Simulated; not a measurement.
Species: the curium ion Cm+. Configuration: [Rn] 5f7 7s2 (the NIST ground configuration). All-electron calculation, Dirac Kohn-Sham, LDA (Slater exchange, Perdew-Wang correlation), spin-unpolarised, spherical densities, finite nucleus; open shells fill j = l - 1/2 first; Fermi nuclear charge, rms radius 5.8153 fm. Program: a radial shooting solver on a logarithmic mesh with Libxc functionals.

Normalised radial functions P(r) = r R(r) (large component), r in bohr:

| r | 5d5/2 | 6d3/2 | 6d5/2 |
|---|---|---|---|
| 0.002538 | 0.0003 | 0.0002 | 0.0001 |
| 0.002979 | 0.0004 | 0.0003 | 0.0001 |
| 0.003496 | 0.0007 | 0.0004 | 0.0002 |
| 0.004102 | 0.0010 | 0.0006 | 0.0003 |
| 0.004775 | 0.0016 | 0.0008 | 0.0004 |
| 0.005604 | 0.0024 | 0.0012 | 0.0006 |
| 0.006576 | 0.0037 | 0.0017 | 0.0010 |
| 0.007717 | 0.0058 | 0.0025 | 0.0015 |
| 0.008984 | 0.0086 | 0.0036 | 0.0022 |
| 0.01054 | 0.0131 | 0.0051 | 0.0034 |
| 0.01237 | 0.0198 | 0.0074 | 0.0051 |
| 0.01452 | 0.0295 | 0.0107 | 0.0076 |
| 0.0169 | 0.0426 | 0.0149 | 0.0110 |
| 0.01984 | 0.0621 | 0.0210 | 0.0160 |
| 0.02328 | 0.0889 | 0.0292 | 0.0230 |
| 0.02732 | 0.1251 | 0.0400 | 0.0323 |
| 0.0318 | 0.1694 | 0.0529 | 0.0437 |
| 0.03732 | 0.2274 | 0.0693 | 0.0587 |
| 0.04379 | 0.2958 | 0.0881 | 0.0763 |
| 0.05139 | 0.3704 | 0.1078 | 0.0955 |
| 0.05983 | 0.4393 | 0.1249 | 0.1131 |
| 0.07021 | 0.4965 | 0.1375 | 0.1276 |
| 0.08239 | 0.5192 | 0.1393 | 0.1331 |
| 0.09669 | 0.4859 | 0.1245 | 0.1239 |
| 0.1126 | 0.3849 | 0.0912 | 0.0971 |
| 0.1321 | 0.1980 | 0.0350 | 0.0481 |
| 0.155 | -0.0588 | -0.0376 | -0.0186 |
| 0.1819 | -0.3453 | -0.1136 | -0.0922 |
| 0.2118 | -0.5840 | -0.1710 | -0.1521 |
| 0.2485 | -0.7239 | -0.1947 | -0.1842 |
| 0.2916 | -0.6838 | -0.1648 | -0.1673 |
| 0.3422 | -0.4376 | -0.0786 | -0.0956 |
| 0.3984 | -0.0435 | 0.0408 | 0.0127 |
| 0.4675 | 0.4518 | 0.1738 | 0.1410 |
| 0.5487 | 0.9072 | 0.2725 | 0.2450 |
| 0.6439 | 1.2083 | 0.2993 | 0.2870 |
| 0.7496 | 1.2955 | 0.2416 | 0.2498 |
| 0.8796 | 1.1888 | 0.1009 | 0.1317 |
| 1.032 | 0.9467 | -0.0925 | -0.0435 |
| 1.211 | 0.6598 | -0.2981 | -0.2395 |
| 1.41 | 0.4138 | -0.4699 | -0.4116 |
| 1.655 | 0.2212 | -0.5999 | -0.5508 |
| 1.942 | 0.1019 | -0.6651 | -0.6317 |
| 2.279 | 0.0398 | -0.6659 | -0.6514 |
| 2.653 | 0.0137 | -0.6169 | -0.6198 |
| 3.113 | 0.0036 | -0.5280 | -0.5458 |
| 3.654 | 0.0008 | -0.4179 | -0.4451 |
| 4.288 | 0.0001 | -0.3033 | -0.3335 |
| 4.991 | 0.0000 | -0.2038 | -0.2317 |
| 5.858 | 0.0000 | -0.1197 | -0.1413 |
| 6.874 | 0.0000 | -0.0613 | -0.0755 |
| 8.067 | 0.0000 | -0.0268 | -0.0347 |
| 9.391 | 0.0000 | -0.0104 | -0.0141 |
| 11.02 | 0.0000 | -0.0031 | -0.0045 |

5d5/2: eigenvalue -123.35 eV, 2 radial nodes at r = 0.150, 0.404 bohr, <r> = 0.818 bohr, 90 % of the charge inside 1.19 bohr. 6d3/2 (empty): eigenvalue -9.367 eV, 3 radial nodes at r = 0.143, 0.379, 0.959 bohr, <r> = 2.66 bohr, 90 % of the charge inside 4.07 bohr. 6d5/2 (empty): eigenvalue -8.617 eV, 3 radial nodes at r = 0.149, 0.392, 0.995 bohr, <r> = 2.80 bohr, 90 % of the charge inside 4.30 bohr.

Run time: the calculation behind this took 0.24 s (wall time) on one thread (processor not recorded).
